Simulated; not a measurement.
Someone proposes this structure and relaxes it. CH7ClSi2 (intended: SMILES C[SiH2][SiH2]Cl), torsions set: C1-Si2-Si3-Cl4 = 0 deg, H5-C1-Si2-Si3 = 60 deg.

```xyz
11

C     -1.4965    -0.6960    -0.0304
Si    -0.3756     0.7738    -0.2870
Si     1.7220     0.1959     0.2128
Cl     1.7630    -1.8102     0.8098
H     -1.4425    -1.0212     1.0288
H     -2.5399    -0.4124    -0.2782
H     -1.1721    -1.5273    -0.6896
H     -0.4434     1.2017    -1.6919
H     -0.8028     1.8759     0.5872
H      2.2123     1.0440     1.3092
H      2.5756     0.3756    -0.9709
```
Charge 0, spin multiplicity 1.

Method: B3LYP (VWN5)/def2-TZVP, restricted.

After 7 energy evaluations the energy has fallen by 4.22 kcal/mol and the intended bonds are there. The end point (Cs): first-order saddle, 54i cm⁻¹. The set torsions now read 0, 60°. The lowest imaginary mode moves mainly H9, H8, H7, H5, H10. The symmetry of the start probably held the run here.
Displaced along the imaginary mode, the structure relaxes by a further 0.94 kcal/mol and now the bonds are those of the previous point (now against before: another conformation, C–Si–Si–Cl torsions 57° against 0°). The end point (C1): minimum. The set torsions now read -57, 59°.

Final geometry:
Distances (Å): C1–Si2 1.882, C1–H5 1.091, C1–H6 1.092, C1–H7 1.092, Si2–Si3 2.353, Si2–H8 1.488, Si2–H9 1.485, Si3–Cl4 2.087, Si3–H10 1.482, Si3–H11 1.483; angles (°): Si2–C1–H5 110.8, Si2–C1–H6 110.5, Si2–C1–H7 111.1, H5–C1–H6 108.1, H5–C1–H7 108.1, H6–C1–H7 108.1, C1–Si2–Si3 112.0, C1–Si2–H8 110.6, C1–Si2–H9 110.7, Si3–Si2–H8 107.4, Si3–Si2–H9 108.1, H8–Si2–H9 107.8, Si2–Si3–Cl4 109.5, Si2–Si3–H10 112.3, Si2–Si3–H11 112.3, Cl4–Si3–H10 107.3, Cl4–Si3–H11 106.9, H10–Si3–H11 108.4.

Bonds are judged by distance (1.2 times the sum of covalent radii, 1.32 for bridging hydrogen, 1.5 where pieces are held stiffly; atoms across a flat four-ring of two O, N, S or halogen bridges, and doubly bridged s-block atoms, are not joined).
